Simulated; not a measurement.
The first iterations of a band of AlCl$_{2}$H$_{3}$O (7 atoms, charge 0, multiplicity 1).

Theory: RKS B3LYP-D4/6-31G*.

```
movable images  : 7
climbing image  : yes
spring          : 5.0 eV/Å²
optimiser       : quadratic models (default)
start path      : through a guess of the saddle point
force threshold : 0.03 eV/Å
iteration limit : 60
end points      : relaxed
```

First end point:

```xyz
7
Properties=species:S:1:pos:R:3
Al 0.075 0.020 0.123
H 0.024 0.709 1.539
Cl 1.827 0.223 -1.059
Cl -1.761 -0.152 -0.979
O 0.106 -1.900 0.679
H -0.617 -2.390 0.243
H 0.018 -2.034 1.639
```

Last end point:

```xyz
7
Properties=species:S:1:pos:R:3
Al 0.047 -0.716 -0.487
H -0.005 0.293 2.079
Cl 1.814 0.342 -0.830
Cl -1.799 0.222 -0.837
O 0.152 -2.349 -0.038
H -0.642 -2.884 0.087
H 0.103 -0.433 2.210
```

| iteration | highest image above the first end (eV) | largest band force component (eV/Å) |
| --- | --- | --- |
| 1 | 2.542 | 5.493 |
| 2 | 1.264 | 2.203 |
| 3 | 0.969 | 2.465 |

Task: Does the band converge within its limit, and where does its top end?

Result: It converged. It ended after 9 iterations with the highest image 0.954 eV above the first end. A vibrational analysis at the climbing image gives one clearly imaginary mode, 1360i cm⁻¹: a first-order saddle point. The orbitals stay closed-shell, which can raise the energy where a bond breaks towards radicals; this wasn't checked here.

Run time: 4.2 min on 1 thread of Arm Neoverse V1, on a shared host, peak memory 0.16 GiB.
